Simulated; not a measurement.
Reactions of `FCOC[SiH3]`.

Computed with an electronic-structure code on PBE0-D4/def2-TZVP structures; ΔE is electronic, products minus reactants. CCSD(T)/CBS adds triple-zeta CCSD(T) − MP2 to the extrapolated MP2 energy (def2 sets, frozen cores). This one scheme is used for every species, atoms too. Functionals use def2-TZVPP. Open shells (•) are unrestricted, without spin–orbit coupling. Spin–orbit coupling would lower the free atoms: a little for C, F, O, Si. Each species was taken in one conformer, which may not be the lowest.

| reaction | PBE0-D4 (kJ/mol) | PBE-D4 (kJ/mol) |
| --- | --- | --- |
| `FCOC[SiH3]` → `C[SiH](F)CO` | -262 | -254 |
| `FCOC[SiH3]` + H₂S → `FCOCS` + SiH₄ | 25 | 25 |
| `FCOC[SiH3]` → 2 C• + F• + 7 H• + O• + Si• | 4256 | 4338 |
| `FCOC[SiH3]` → `COCF` + `[SiH2]` | 226 | 220 |
| `FCOC[SiH3]` + `C=C(C)[SiH3]` → `C=C([SiH3])[SiH3]` + `CCOCF` | -27 | -24 |
| `FCOC[SiH3]` + NH₃ → `NCOCF` + SiH₄ | 18 | 19 |
| `FCOC[SiH3]` → `COC[SiH2]F` | -164 | -159 |
| `FCOC[SiH3]` + H₂O → `OCOC[SiH3]` + H–F | 3 | 5 |
| `FCOC[SiH3]` → `CC[SiH](O)F` | -424 | -409 |
| `FCOC[SiH3]` + `[F][AlH2]` → `[F][AlH][CH2][SiH3]` + `OCF` | -122 | -117 |

(1) Give the CCSD(T)/CBS values in the same order. (Estimate.)

Largest T1 diagnostic: 0.014, for `[SiH2]`.

Results:

(1) The program gave: -275, 27, 4269, 214, -31, 22, -177, 2, -448, -122 kJ/mol.

Wall-clock times of runs on species here (2 to 13 atoms): PBE-D4/def2-TZVPP single point (20 runs), 0.2 to 3.6 s each; CCSD(T)/def2-TZVPP single point (20 runs), 0.25 s to 5.3 min each. They ran on 2 to 4 threads of various AMD EPYC, Arm Neoverse and Intel Xeon processors (where recorded). Some hosts were shared with other jobs. The program was a development build.
